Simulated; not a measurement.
Reactions of `CC[Te][SiH3]`.

Computed with an electronic-structure code on PBE0-D4/def2-TZVP structures; ΔE is electronic, products minus reactants. CBS: MP2 limit from def2 TZ/QZ plus the TZ coupled-cluster correction, frozen cores. This one scheme is used for every species. Functionals use def2-TZVPP. B3LYP here is the variant with VWN-RPA as its local correlation; programs differ in this. def2 core potentials past Kr. For Te outer-core shells are correlated without core-valence functions, which leaves a few kJ/mol of doubt a bond. One conformer a species, not always the lowest.

```csv
reaction,CCSD(T)/CBS(def2) (eV)
`CC[Te][SiH3]` + `C[SiH3]` → `C[SiH2][Te][SiH3]` + ethane,?
`CC[Te][SiH3]` + `OB(O)[SiH3]` → `CC[Te]B(O)O` + disilane,-0.18
`CC[Te][SiH3]` + `BN=CO` → `B/N=C\OCC` + `[SiH3][TeH]`,0.54
`CC[Te][SiH3]` + `[OH][Al]([F])[F]` → `[F][Al]([F])[O][SiH3]` + `CC[TeH]`,-0.48
```

**Question.** Fill in the missing values. (Best estimate.)

**Answer.** The program gave: `CC[Te][SiH3]` + `C[SiH3]` → `C[SiH2][Te][SiH3]` + ethane: -1.08 eV.

Largest T1 diagnostic: 0.015, for `BN=CO`.

Wall times of runs on species here: PBE0-D4/def2-TZVP vibrational analysis (11 runs), 18 s to 5.2 min each. They ran on 2 to 4 threads of various AMD EPYC and Arm Neoverse processors (where recorded). Some shared hosts; development build.
